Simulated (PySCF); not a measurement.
Isomers of C2H9GeN, mass 120.995 u with the commonest isotopes. Computed with PBE0-D3(BJ)/def2-SVP geometry optimisation, gas phase (PySCF). One conformer each, none proved a minimum here; rigid rotors.

Question: Order these by rotational constant C, largest first.
A. `C[N](C)[GeH3]`
B. `[CH3:1][CH2:2][GeH2:3][NH2:4]` with C1–C2–Ge3–N4 -179°, C2–Ge3–N4–H -66° and 170°
C. `[H][Ge]([H])([H])[NH]CC` (GeH3(NHEt))

Answer: A (2296 MHz), B (2226 MHz), C (1762 MHz).

Question: Order these by rotational constant A, smallest first.
A. `[CH3:1][CH2:2][GeH2:3][NH2:4]` with C1–C2–Ge3–N4 -179°, C2–Ge3–N4–H -66° and 170°
B. GeH2Me(NHMe) (`[NH](C)[GeH2][CH3]`)
C. `C[N](C)[GeH3]`
D. GeH3(NHEt), `[H][Ge]([H])([H])[NH]CC`

Answer: C (8316 MHz), B (11936 MHz), A (12199 MHz), D (15996 MHz).

Question: Order these by rotational constant B, smallest first.
A. `[H][Ge]([H])([H])[NH]CC` (GeH3(NHEt))
B. GeH2Me(NHMe), `[H][Ge]([H])([CH3])[NH]C`
C. `[CH3:1][CH2:2][GeH2:3][NH2:4]` with C1–C2–Ge3–N4 -179°, C2–Ge3–N4–H -66° and 170°
D. `C[N](C)[GeH3]`

Answer: A (1788 MHz), C (2532 MHz), B (2627 MHz), D (2910 MHz).

```tsv
SMILES	point group	Ia (u·Å²)	Ib (u·Å²)	Ic (u·Å²)	κ	μa (D)	μb (D)	μc (D)
C[CH2][GeH2][NH2]	–	41.43	199.62	227.03	-0.94	0.22	0.20	0.84
C[N](C)[GeH3]	–	60.77	173.69	220.10	-0.80	0.37	0.00	0.28
[H][Ge]([H])([CH3])[NH]C	–	42.34	192.41	221.10	-0.93	0.11	0.61	0.65
[H][Ge]([H])([H])[NH]CC	C1	31.59	282.70	286.80	-1.00	0.59	0.25	0.40
```

Run times: 4 timed runs behind this (PBE0-D3(BJ)/def2-SVP geometry optimisation; inputs of 13 atoms) took 24 s to 1.8 min of wall time each, on one thread of various AMD EPYC and Arm Neoverse processors. The hosts were shared, so the times are rough.
